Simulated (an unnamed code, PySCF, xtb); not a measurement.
Stretching the Ge3–H4 bond in BeFGeH3 (SMILES [F][Be][GeH3]) (multiplicity 1 held, fragments rigid). Energies count from the point at 1.542 Å.
Geometry at that point (charge 0, multiplicity 1):
```xyz
6

Be    -0.34700     0.98817    -0.89659
F     -0.69229     1.97146    -1.78875
Ge     0.20509    -0.58403     0.52991
H      1.10832    -1.65942    -0.10772
H      0.97519    -0.02594     1.74413
H     -1.02770    -1.32131     1.09162
```

Restricted levels (R-, RO-) in cc, def2 and unpolarised 6-31G sets keep to the state of the molecule at rest. U- levels take the lowest unrestricted solution at each point, which mixes spins at long bonds. Active spaces are followed from a long bond inwards. Levels need not reach the same state.

Frozen-core correlation. Filled d and f shells under p-block atoms count as core. Rows in 3-21G carry no dispersion term and start afresh at each structure; the Pople sets are all-electron and without relativity.

Programs: the unnamed code with Gaussian orbitals; PySCF for 3-21G rows; xtb for the GFN methods.  The GFN methods have no spin term and hold the electronic entropy of 300 K.

| level | energy at R = 4.936 Å (kJ/mol) |
|---|---|
| GFN2-xTB | 376.8 |
| R-HF/3-21G | 699.2 |
| R-HF/cc-pVTZ | 659.0 |
| U-PBE/cc-pVTZ | 338.0 |
| R-r2SCAN/cc-pVTZ | 488.8 |
| R-wB97X-V/cc-pVTZ | 621.1 |
| R-CCSD(T)/cc-pVTZ | 298.1 |
| SC-NEVPT2 on CASSCF(2,2)/cc-pVTZ | 332.5 |
| FIC-MRCISD+Q on CASSCF(2,2)/cc-pVTZ | … |

At this length CCSD(T) on a closed-shell reference has broken down and ends too low: its 298.1 kJ/mol is a failure of the method, not the bond's true energy.

### Question
Some entries are withheld; supply them.

### Answer

- FIC-MRCISD+Q on CASSCF(2,2)/cc-pVTZ, energy at R = 4.936 Å (kJ/mol): 348.0

Doubts at one or more of the structures used: a restricted determinant that unrestricted orbitals would lower (R-HF/3-21G, R-HF/cc-pVTZ, R-r2SCAN/cc-pVTZ, R-wB97X-V/cc-pVTZ, R-CCSD(T)/cc-pVTZ); a spin-contaminated determinant (U-PBE/cc-pVTZ); other coupled-cluster roots lie near (R-CCSD(T)/cc-pVTZ); T1 above 0.05 (R-CCSD(T)/cc-pVTZ).
